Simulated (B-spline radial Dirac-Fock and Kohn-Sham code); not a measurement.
Calculated with a radial atomic solver, using Dirac-Fock energy differences between relaxed states, corrected for Breit and QED terms. Free neutral atoms.

Q: Order these X-ray lines by photon energy, lowest first.
A. Th Mβ
B. I Lγ1
C. S Kα2
D. Ra Mγ
E. Cs Lβ4
F. Np Mζ1

A: C (2307.0 eV), F (2575.1 eV), A (3148.2 eV), D (3183.6 eV), E (4651.5 eV), B (4802.8 eV).
